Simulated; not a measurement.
`C[CH2][In]([F])[F]` + H₂S → `[F][In]([F])[SH]` + ethane at 600 K and 1 bar (ligand exchange at the In–C bond).

Isolated molecules relaxed with PBE0-D4/def2-TZVP; ΔE leaves out vibrations. CCSD(T)/CBS adds triple-zeta CCSD(T) − MP2 to the extrapolated MP2 energy (def2 sets, frozen cores). This one scheme is used for every species. Elements past krypton have def2 core potentials. For In outer-core shells are correlated without core-valence functions, which leaves a few kJ/mol of doubt a bond. Each species was taken in one conformer, which may not be the lowest.

| species | CCSD(T)/CBS energy (Eh) | H − E (kJ/mol) | S (J/(mol·K)) |
| --- | --- | --- | --- |
| `C[CH2][In]([F])[F]` | -468.57870 | 241.2 | 474.5 |
| H₂S | -398.97279 | 60.8 | 230.9 |
| `[F][In]([F])[SH]` | -787.86618 | 79.5 | 408.4 |
| `CC` | -79.71954 | 228.8 | 274.9 |

H − E and S are ideal-gas, rigid-rotor, harmonic terms from PBE0-D4/def2-TZVP, for one conformer and one mirror image of each species. 1 Eh = 2625.50 kJ/mol, R = 8.31446 J/(mol·K).

Task: By hand: ΔE, ΔH, ΔS and ΔG.

Result: ΔE = (-787.86618) + (-79.71954) − (-468.57870) − (-398.97279) = -0.03423 Eh = -89.9 kJ/mol. Δ(H − E) = 79.5 + 228.8 − 241.2 − 60.8 = 6.3, so ΔH = -83.6 kJ/mol. ΔS = 408.4 + 274.9 − 474.5 − 230.9 = -22.1 J/(mol·K). ΔG = -83.6 − 600 × (-22.1)/1000 = -70.3 kJ/mol.

Task: By hand: the equilibrium constant, and the temperature at which ΔG would vanish if ΔH and ΔS stayed fixed.

Result: log₁₀ K = −ΔG/(RT ln 10) = 6.1. ΔG = 0 at ΔH/ΔS = 3783 K, far beyond where these terms or the molecules hold.

ΔH outweighs TΔS. A doubt of 5 kJ/mol in ΔE shifts log₁₀ K by 0.4 here. Other conformers and mirror images would add mixing entropy, several J/(mol·K) or more a flexible species. Modes under 60 cm⁻¹, often nearly free rotors, make the harmonic entropy too high. These are equilibria of isolated gas molecules and say nothing of rates. Largest T1 diagnostic: 0.016 (customary marks: 0.02 for closed shells, 0.045 for open ones).

Wall-clock times of runs on species here (3 to 10 atoms): PBE0-D4/def2-TZVP relaxation (4 runs), 0.6 to 65 s each; PBE0-D4/def2-TZVP vibrational analysis (4 runs), 2.9 s to 2.6 min each. They ran on 2 to 4 threads of Arm Neoverse V1 or Arm Neoverse V2 (where recorded). Some hosts were shared, so the times are rough. The program was a development build.
